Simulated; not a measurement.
```yaml
crystal:
  periodic: [true, true, true]
  atoms:
    - {symbol: C, position_ang: [-0.060013, -3.045968, -0.744669]}
    - {symbol: C, position_ang: [-0.826879, -1.759623, -1.017675]}
    - {symbol: Sn, position_ang: [-0.580545, -0.277560, 0.530408]}
    - {symbol: C, position_ang: [1.529045, 0.067223, 0.824183]}
    - {symbol: C, position_ang: [2.209960, 0.590726, -0.432814]}
    - {symbol: C, position_ang: [-1.508952, 1.588321, -0.026656]}
    - {symbol: C, position_ang: [-1.223908, 2.716626, 0.954666]}
    - {symbol: H, position_ang: [-0.197955, -3.778929, -1.546077]}
    - {symbol: H, position_ang: [1.014825, -2.864697, -0.655519]}
    - {symbol: H, position_ang: [-0.384670, -3.519429, 0.186053]}
    - {symbol: H, position_ang: [-0.501738, -1.305578, -1.958121]}
    - {symbol: H, position_ang: [-1.896791, -1.957935, -1.122154]}
    - {symbol: H, position_ang: [-1.287051, -0.854828, 1.992174]}
    - {symbol: H, position_ang: [1.981502, -0.872528, 1.151759]}
    - {symbol: H, position_ang: [1.642899, 0.771157, 1.652835]}
    - {symbol: H, position_ang: [1.776641, 1.539256, -0.762986]}
    - {symbol: H, position_ang: [2.116918, -0.111547, -1.266256]}
    - {symbol: H, position_ang: [3.279417, 0.763154, -0.275380]}
    - {symbol: H, position_ang: [-1.150530, 1.844343, -1.027804]}
    - {symbol: H, position_ang: [-2.583999, 1.412249, -0.117242]}
    - {symbol: H, position_ang: [-1.590302, 2.481151, 1.957719]}
    - {symbol: H, position_ang: [-0.151971, 2.915136, 1.042144]}
    - {symbol: H, position_ang: [-1.701104, 3.652682, 0.647113]}
basis:
  gaussian: {orbitals: def2-SVP, point_charges: [{charge: 1.00, position_ang: [8.097, 0.174, 0.200]}]}
hamiltonian: {xc: {name: SPW92}}
```

```sh
$ dft run in.yaml --threads 4 --pin off --events-out ev --progress --plain --max-ram 66560MiB --backend cpu
```

Question: How does the program answer? (Estimate.)

Answer: the program gave: The program refused the input.
```
Error: YAML parse error: error: line 2 column 3: crystal: missing field `lattice` (a structure is typed as `lattice` and `atoms`, a molecule's as `atoms` in Å alone, or read from a run's directory, `checkpoint`)
 --> <input>:2:3
1 | crystal:
2 |   periodic: [true, true, true]
3 |   atoms:
4 |     - {symbol: C, position_ang: [-0.060013, -3.045968, -0.744669]}
```
